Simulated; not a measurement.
Isolated molecules relaxed with PBE0-D4/def2-TZVP; ΔE leaves out vibrations. CCSD(T)/CBS is the MP2 limit (def2-TZVPP, def2-QZVPP) plus CCSD(T) − MP2 in def2-TZVPP, frozen cores. This one scheme is used for every species. Scalar relativity is left out up to krypton. Each species was taken in one conformer, which may not be the lowest.

Reaction (ligand exchange at a Zn–C bond): `[F][Zn][C]1=CC1` + CH₃OH → `C[O][Zn][F]` + `C1=CC1`

| species | CCSD(T)/CBS(def2) energy (Eh) |
| --- | --- |
| `[F][Zn][C]1=CC1` | -1994.07751 |
| CH₃OH | -115.61712 |
| `C[O][Zn][F]` | -1993.23337 |
| `C1=CC1` | -116.45901 |

Q: Work out ΔE.

A: ΔE = (-1993.23337) + (-116.45901) − (-1994.07751) − (-115.61712) = 0.00225 Eh = +5.9 kJ/mol.

Largest T1 diagnostic among the species: 0.017.

In def2-TZVPP, CCSD(T) changes the Hartree–Fock value by +10.2 kJ/mol (the triples alone add +2.0 kJ/mol) and MP2 by +12.9 kJ/mol. Leaving LDA and LC-ωPBE aside and taking each functional with its dispersion term where it has one, the values, not all of them listed here, spread over 8.9 kJ/mol, from B97M-V to HSE06-D4.

Wall times of runs on species here (6 to 8 atoms): PBE0-D4/def2-TZVPP single point (4 runs), 0.3 to 9.6 s each on 2 to 4 threads; CCSD(T)/def2-QZVPP single point, 87 s on 2 threads. They ran on AMD EPYC 9R45 or Intel Xeon Platinum 8375C (where recorded). Some hosts were shared with other jobs. The program was a development build.
